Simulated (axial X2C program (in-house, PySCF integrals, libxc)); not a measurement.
# BrPBr: properties at the nuclei

Computed with an in-house all-electron X2C program for linear molecules (integrals from PySCF): two-component X2C with atomic mean-field Coulomb and Gaunt terms, Gaussian nuclei, basis Br dyall-av3z, P dyall-v3z with contracted cores.

Br–P–Br held linear, with bonds 2.332 and 2.332 Å (near the PBE0 minimum at charge 0 of the determinant lowest at the starting distance; the state shown can have its own minimum elsewhere, held linear; other orders of the atoms were not compared).

Determinant lowest in the PBE0 search, Ω = 1/2 (⟨Sz⟩ = -0.50, ⟨Lz⟩ = 1.00 at PBE0), spin on the atoms Br 0.01, P -0.51, Br 0.01:

```csv
level,A∥/gI Br (MHz),qzz Br (a.u.),A∥/gI P (MHz),qzz P (a.u.)
PBE0,604,0.70,839,0.17
HF,548,0.93,1000,0.17
BHandHLYP,557,0.76,886,0.16
```

Determinant 0.15 eV from it at PBE0 and this distance, Ω = 3/2 (⟨Sz⟩ = 0.50, ⟨Lz⟩ = 1.00 at PBE0), spin on the atoms Br 0.01, P 0.47, Br 0.01:

```json
{"level": "PBE0", "A∥/gI Br (MHz)": "154", "qzz Br (a.u.)": "0.72", "A∥/gI P (MHz)": "99.4", "qzz P (a.u.)": "0.11"}
{"level": "HF", "A∥/gI Br (MHz)": "122", "qzz Br (a.u.)": "1.04", "A∥/gI P (MHz)": "124", "qzz P (a.u.)": "0.08"}
{"level": "BHandHLYP", "A∥/gI Br (MHz)": "139", "qzz Br (a.u.)": "0.81", "A∥/gI P (MHz)": "130", "qzz P (a.u.)": "0.09"}
```

A∥ (defined per Ω) follows by multiplying with gI = μI/(I μN); qzz is the electric field gradient, eQq0 = 234.96 MHz × Q/barn × qzz. The operators were transformed with the bare-nucleus X2C matrices; with these basis sets, hyperfine constants and field gradients can be off by tens of per cent, and where levels differ in sign neither size nor sign is settled.

(1) With gI(79Br) = 1.4043, Q(79Br) = 0.3087 barn, gI(31P) = 2.2632 (g factors from the IAEA table of nuclear moments by Stone; Q from Pyykkö, Mol. Phys. 2018), turn the PBE0 values of the first state into constants in MHz.

The molecule was held linear; bending was not examined, so a bent shape may lie lower.

Each state is one determinant with collinear spin. Unrestricted Hartree–Fock can overshoot spin polarisation at the nuclei. The search compared states at one distance, so a state with another bond length can lie lower. PBE0 term energies can be off by some tenths of an eV.

Results:

(1) A∥(79Br) = 604 × 1.4043 = 848 MHz; eQq0(79Br) = 234.96 × (0.3087) × (0.70) = 50.8 MHz; A∥(31P) = 839 × 2.2632 = 1900 MHz.

Time and hardware: of two timed runs behind this (inputs of 3 atoms), the shorter took 8.4 s of wall time and the longer 8.5 s, on one thread of Arm Neoverse N1. The hosts were shared with other jobs, which can slow a run.
